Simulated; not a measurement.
The numbers below are computed, except where a source is named.
The nobelium ion No2+, configuration [Rn] 5f14 (the NIST ground configuration).

Code: a radial shooting solver on a logarithmic mesh with Libxc functionals. Model: Dirac Kohn-Sham, PBEsol, spin-unpolarised, spherical densities, finite nucleus; Fermi nuclear charge, rms radius 5.9 fm (estimated from 0.836 A^(1/3) + 0.57 fm).

Energy parts (hartree):
part                       energy
total                 -36750.4868
kinetic                47990.7959
electron-nucleus      -97627.1052
Hartree                13460.2243
exchange-correlation    -574.4019

Orbitals (lengths in bohr, moments of r in powers of bohr; r(90%) holds 90 % of the orbital's charge):
| orbital | occ. | eigenvalue (hartree) | r(90%) | <1/r> | <r^2> |
|---|---|---|---|---|---|
| 1s1/2 | 2 | -5491.701 | 0.0218 | 149.4 | 0.0001931 |
| 2s1/2 | 2 | -1068.741 | 0.0765 | 38.78 | 0.002791 |
| 2p1/2 | 2 | -1036.281 | 0.0654 | 38.90 | 0.001867 |
| 2p3/2 | 4 | -798.0455 | 0.0810 | 25.71 | 0.003020 |
| 3s1/2 | 2 | -278.5905 | 0.186 | 13.90 | 0.01817 |
| 3p1/2 | 2 | -263.2804 | 0.178 | 13.85 | 0.01609 |
| 3p3/2 | 4 | -206.9299 | 0.207 | 10.34 | 0.02210 |
| 3d3/2 | 4 | -182.8326 | 0.184 | 10.24 | 0.01636 |
| 3d5/2 | 6 | -172.1759 | 0.191 | 9.621 | 0.01792 |
| 4s1/2 | 2 | -75.29976 | 0.387 | 5.963 | 0.08256 |
| 4p1/2 | 2 | -68.09065 | 0.387 | 5.863 | 0.08112 |
| 4p3/2 | 4 | -52.65505 | 0.441 | 4.661 | 0.1065 |
| 4d3/2 | 4 | -41.28973 | 0.442 | 4.491 | 0.1031 |
| 4d5/2 | 6 | -38.58200 | 0.458 | 4.271 | 0.1107 |
| 4f5/2 | 6 | -23.59906 | 0.448 | 4.038 | 0.09903 |
| 4f7/2 | 8 | -22.83790 | 0.455 | 3.956 | 0.1025 |
| 5s1/2 | 2 | -17.79282 | 0.770 | 2.719 | 0.3339 |
| 5p1/2 | 2 | -14.76544 | 0.797 | 2.609 | 0.3539 |
| 5p3/2 | 4 | -10.69207 | 0.915 | 2.144 | 0.4657 |
| 5d3/2 | 4 | -6.26680 | 1.02 | 1.924 | 0.5582 |
| 5d5/2 | 6 | -5.66963 | 1.06 | 1.833 | 0.6042 |
| 5f5/2 | 6 | -0.81014 | 1.66 | 1.305 | 1.308 |
| 5f7/2 | 8 | -0.72398 | 1.74 | 1.259 | 1.427 |
| 6s1/2 | 2 | -2.88429 | 1.72 | 1.119 | 1.637 |
| 6p1/2 | 2 | -1.97902 | 1.95 | 0.9929 | 2.040 |
| 6p3/2 | 4 | -1.36779 | 2.38 | 0.7889 | 3.008 |

The highest occupied level is 5f7/2 at -19.701 eV. For comparison, the ionisation energy in NIST's Atomic Spectra Database is 25.8 eV (semi-empirical). In exact Kohn-Sham theory the highest level is minus the ionisation energy, but local and semilocal functionals leave it too shallow, through self-interaction and a potential that decays too fast; potentials with the right tail come closer. The density falls to 0.001 e/bohr^3 at r = 3.45 bohr.

Run time: the run behind this took 0.15 s of wall time on one thread (processor not recorded).
